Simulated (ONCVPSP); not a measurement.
caesium (Cs): ONCV pseudisation with PBEsol, scalar-relativistic reference atom.

ONCVPSP 4.0.1 was run on this input:

```
# ATOM AND REFERENCE CONFIGURATION
# atsym  z   nc   nv     iexc    psfile
  Cs 55.00    9    4  -116133      upf
#
#   n    l    f
    1    0    2.00
    2    0    2.00
    2    1    6.00
    3    0    2.00
    3    1    6.00
    3    2   10.00
    4    0    2.00
    4    1    6.00
    4    2   10.00
    5    0    2.00
    5    1    6.00
    5    2    0.50
    6    0    0.50
#
# PSEUDOPOTENTIAL AND OPTIMIZATION
# lmax
    2
#
#   l,   rc,      ep,       ncon, nbas, qcut
    0    2.60    0.00    3    6    5.60
    1    2.05    0.00    3    6    3.70
    2    4.00    0.00    5    9    2.30
#
# LOCAL POTENTIAL
# lloc, lpopt,  rc(5),   dvloc0
    4    5    1.60    0.00
#
# VANDERBILT-KLEINMAN-BYLANDER PROJECTORs
# l, nproj, debl
    0    2    3.50
    1    2    3.00
    2    2    3.20
#
# MODEL CORE CHARGE
# icmod, fcfact, rcfact
    3    5.75    1.30
#
# LOG DERIVATIVE ANALYSIS
# epsh1, epsh2, depsh
   -2.00    5.00    0.02
#
# OUTPUT GRID
# rlmax, drl
    6.00    0.01
#
# TEST CONFIGURATIONS
# ncnf
    4
# nvcnf
#   n    l    f
    4
    5    0    2.00
    5    1    6.00
    5    2    0.00
    6    0    1.00
#
    4
    5    0    2.00
    5    1    6.00
    5    2    0.00
    6    0    0.00
#
    4
    5    0    2.00
    5    1    6.00
    5    2    0.00
    6    0    0.50
#
    4
    5    0    2.00
    5    1    5.00
    5    2    0.00
    6    0    1.00
#
```

Command:

```bash
oncvpsp.x < Cs.dat > Cs.out
```

The program printed (shortened: citation, most of the input echo, consistency checks and plot data are left out):

```
ONCVPSP  (Optimized Norm-Conservinng Vanderbilt PSeudopotential)
scalar-relativistic version 4.0.1

#   n    l    f        energy (Ha)
    1    0    2.00    -1.3150042E+03
    2    0    2.00    -2.0628499E+02
    2    1    6.00    -1.8507347E+02
    3    0    2.00    -4.2879601E+01
    3    1    6.00    -3.6054690E+01
    3    2   10.00    -2.6031367E+01
    4    0    2.00    -8.0876968E+00
    4    1    6.00    -5.9050567E+00
    4    2   10.00    -2.7289745E+00
    5    0    2.00    -9.8613255E-01
    5    1    6.00    -4.9997520E-01
    5    2    0.50    -1.6661872E-02
    6    0    0.50    -7.7924552E-02

Reference configufation results
  iterations    30
  all-electron total energy (Ha)   -7.78377406D+03

Begin loop to  construct optimized pseudo wave functions
and semi-local pseudopoentials for all angular momenta

Calculating optimized projector #   1

 for l=   0

    Fraction of norm inside rc  0.918257
    Optimizing pswf for qcut=   5.60 a_B^-1,  ecut=  15.66 Ha
    Residual kinetic energy error=  7.76D-08 Ha

    Energy error per electron        Cutoff
         Ha          eV             Ha
         0.01000     0.27211        6.31
         0.00100     0.02721        8.67
         0.00010     0.00272       10.52
         0.00001     0.00027       12.05

Calculating optimized projector #   2

 for l=   0

    Fraction of norm inside rc  0.036788
    Optimizing pswf for qcut=   5.60 a_B^-1,  ecut=  15.66 Ha
    Residual kinetic energy error=  6.44D-09 Ha

    Energy error per electron        Cutoff
         Ha          eV             Ha
         0.01000     0.27211        3.36
         0.00100     0.02721        6.94
         0.00010     0.00272        9.40
         0.00001     0.00027       11.33

   Wellstate for l =  1  n =  7
     eigenvalue =   2.5000
     asymptotic potential =   3.0000
     half-point radius =  3.5985

Calculating optimized projector #   1

 for l=   1

    Fraction of norm inside rc  0.535585
    Optimizing pswf for qcut=   3.71 a_B^-1,  ecut=   6.87 Ha
    Residual kinetic energy error=  1.75D-03 Ha

    Energy error per electron        Cutoff
         Ha          eV             Ha
         0.01000     0.27211        2.83
         0.00100     0.02721       10.11
         0.00010     0.00272       27.36
         0.00001     0.00027       56.51

Calculating optimized projector #   2

 for l=   1

    Fraction of norm inside rc  0.121266
    Optimizing pswf for qcut=   3.71 a_B^-1,  ecut=   6.87 Ha
    Residual kinetic energy error=  2.42D-02 Ha

    Energy error per electron        Cutoff
         Ha          eV             Ha
         0.01000     0.27211        8.40
         0.00100     0.02721       24.96
         0.00010     0.00272       35.49
         0.00001     0.00027       50.18

   Wellstate for l =  2  n = 10
     eigenvalue =   3.1833
     asymptotic potential =   3.6833
     half-point radius =  7.0101

Calculating optimized projector #   1

 for l=   2

    Fraction of norm inside rc  0.284430
    Optimizing pswf for qcut=   2.30 a_B^-1,  ecut=   2.65 Ha
    Residual kinetic energy error=  1.34D-03 Ha

    Energy error per electron        Cutoff
         Ha          eV             Ha
         0.01000     0.27211        1.72
         0.00100     0.02721        2.85
         0.00010     0.00272       13.18
         0.00001     0.00027       17.83

Calculating optimized projector #   2

 for l=   2

    Fraction of norm inside rc  0.199652
    Optimizing pswf for qcut=   2.30 a_B^-1,  ecut=   2.65 Ha
    Residual kinetic energy error=  2.58D-01 Ha

    Energy error per electron        Cutoff
         Ha          eV             Ha
         0.01000     0.27211       21.23
         0.00100     0.02721       24.12
         0.00010     0.00272       27.71
         0.00001     0.00027       33.70

Construct Vanderbilt / Kleinmman-Bylander projectors

B matrix Hermiticity error, ll=   0
   1   2    3.8353E-05

  Orthonormal projector coefficients  6.4184E+00  7.0402E-01

B matrix Hermiticity error, ll=   1
   1   2   -2.5973E-04

  Orthonormal projector coefficients  5.8191E+00  1.2582E+00

B matrix Hermiticity error, ll=   2
   1   2    5.1826E-05

  Orthonormal projector coefficients  5.6884E+00  2.6557E+00

Model core correction analysis
  based on d2Exc/dn_idn_j

d2excae - all-electron derivatives

   -2.402564D-02   -2.032418D-02   -2.719326D-03   -1.310234D-03
   -2.032427D-02   -2.054973D-02   -4.858753D-03   -2.801096D-03
   -2.719008D-03   -4.858049D-03   -2.176803D-02   -2.532749D-02
   -1.308445D-03   -2.795816D-03   -2.533706D-02   -3.598342D-02

d2excps - pseudofunction derivatives with no core correction

   -3.179455D-02   -2.457872D-02   -2.788957D-03   -1.839328D-03
   -2.457970D-02   -2.277991D-02   -4.952884D-03   -3.102332D-03
   -2.788658D-03   -4.952147D-03   -2.190282D-02   -2.535732D-02
   -1.837668D-03   -3.097076D-03   -2.536691D-02   -3.601571D-02

rms 2nd derivative error    2.528950E-03

rmatch, rhocmatch    1.3446    2.1531

Teter function model core charge with specified parameters

d2excps - pseudofunction derivatives with core correction

   -2.279822D-02   -1.944004D-02   -2.626309D-03   -1.296505D-03
   -1.943999D-02   -1.987067D-02   -4.882786D-03   -2.792223D-03
   -2.625958D-03   -4.882063D-03   -2.190859D-02   -2.534454D-02
   -1.294706D-03   -2.786942D-03   -2.535414D-02   -3.597939D-02

rms 2nd derivative error    4.724070E-04

Pseudoatom total energy  -20.428828

Diagnostic tests using Vanderbilt-Kleinman-Bylander pseudopotentials
  1 or more projectors used as specified by nproj input data

   l    rcore       rmatch      e in        delta e   norm test  slope test

   0   2.6119497   2.6912541  -0.9861326  -0.0000003   1.0000747   1.0000732
   0   2.6119497   2.6912541  -0.0779246   0.0000006   1.0000209   1.0000153

   1   2.0561064   2.1185342  -0.4999752   0.0000507   1.0000653   1.0003041
   1   2.0561064   2.1185342   2.5000248   0.0000761   1.0002787   1.0002787

   2   4.0180878   4.1400856  -0.0166619   0.0000001   0.9999883   0.9999838
   2   4.0180878   4.1400856   3.1833381   0.0298333   1.8035174   1.8035174

 Testing for bound ghosts
   n   l    E NL Schr. Eq   E Basis Diag.   E Cutoff

   1   0       -0.986133       -0.986116     18.80
   2   0       -0.077924       -0.039075     18.80

   2   1       -0.499924       -0.499248     36.38

   3   2       -0.016662       -0.010865     27.38

 Testing for highly-localized positive-energy ghosts
       l    <radius>/rc     E Basis Diag.   E Cutoff

       0        0.204802        1.242380     18.80  WARNING - GHOST(+)

       2        0.288017        3.206528     27.38  WARNING - GHOST(+)

Test configuration 0

   n   l     f        eae           eps        diff
   1   0  2.0000-1315.00421527
   2   0  2.0000 -206.28498632
   2   1  6.0000 -185.07346521
   3   0  2.0000  -42.87960103
   3   1  6.0000  -36.05468960
   3   2 10.0000  -26.03136718
   4   0  2.0000   -8.08769676
   4   1  6.0000   -5.90505666
   4   2 10.0000   -2.72897447
   5   0  2.0000   -0.98613255   -0.98613285   -2.94D-07
   5   1  6.0000   -0.49997520   -0.49992448    5.07D-05
   5   2  0.5000   -0.01666187   -0.01666178    9.31D-08
   6   0  0.5000   -0.07792455   -0.07792396    5.87D-07

    Total energies and differences
      AE_ref= -7.78377406D+03  AE_tst= -7.78377406D+03  dif=  0.00D+00
      PS_ref= -2.04288285D+01  PS_tst= -2.04288285D+01  dif=  3.55D-15
      PSP excitation error= -3.55D-15

Test configuration 1

   n   l     f        eae           eps        diff
   1   0  2.0000-1315.00130666
   2   0  2.0000 -206.28264581
   2   1  6.0000 -185.07109063
   3   0  2.0000  -42.87723648
   3   1  6.0000  -36.05232421
   3   2 10.0000  -26.02903261
   4   0  2.0000   -8.08542027
   4   1  6.0000   -5.90280922
   4   2 10.0000   -2.72683965
   5   0  2.0000   -0.98445606   -0.98383476    6.21D-04
   5   1  6.0000   -0.49778437   -0.49735677    4.28D-04
   6   0  1.0000   -0.07657746   -0.07656885    8.61D-06

    Total energies and differences
      AE_ref= -7.78377406D+03  AE_tst= -7.78380505D+03  dif= -3.10D-02
      PS_ref= -2.04288285D+01  PS_tst= -2.04598520D+01  dif= -3.10D-02
      PSP excitation error=  2.83D-05

Test configuration 2

   n   l     f        eae           eps        diff
   1   0  2.0000-1315.19361117
   2   0  2.0000 -206.47489059
   2   1  6.0000 -185.26331762
   3   0  2.0000  -43.06947307
   3   1  6.0000  -36.24455753
   3   2 10.0000  -26.22127322
   4   0  2.0000   -8.27743692
   4   1  6.0000   -6.09477913
   4   2 10.0000   -2.91869913
   5   0  2.0000   -1.17532726   -1.17472619    6.01D-04
   5   1  6.0000   -0.68665490   -0.68617992    4.75D-04

    Total energies and differences
      AE_ref= -7.78377406D+03  AE_tst= -7.78366570D+03  dif=  1.08D-01
      PS_ref= -2.04288285D+01  PS_tst= -2.03205116D+01  dif=  1.08D-01
      PSP excitation error=  3.91D-05

Test configuration 3

   n   l     f        eae           eps        diff
   1   0  2.0000-1315.09095842
   2   0  2.0000 -206.37227062
   2   1  6.0000 -185.16070980
   3   0  2.0000  -42.96685508
   3   1  6.0000  -36.14194173
   3   2 10.0000  -26.11865282
   4   0  2.0000   -8.17495392
   4   1  6.0000   -5.99232528
   4   2 10.0000   -2.81631307
   5   0  2.0000   -1.07357716   -1.07296279    6.14D-04
   5   1  6.0000   -0.58624892   -0.58580270    4.46D-04
   6   0  0.5000   -0.13835641   -0.13833910    1.73D-05

    Total energies and differences
      AE_ref= -7.78377406D+03  AE_tst= -7.78375150D+03  dif=  2.26D-02
      PS_ref= -2.04288285D+01  PS_tst= -2.04063011D+01  dif=  2.25D-02
      PSP excitation error=  3.20D-05

Test configuration 4

psatom: WARNING lschvkbb convergence error n,l,iter=   3   2   3
ea(ii),et,emin,emax -1.666178E-02 -1.832796E-02 -1.832796E-02 -1.832796E-02
run_config: WARNING for fully non-local PS atom, stg. 1
 WARNING no output for configuration 5
```

The run took about 5 s on one core of a shared server CPU.
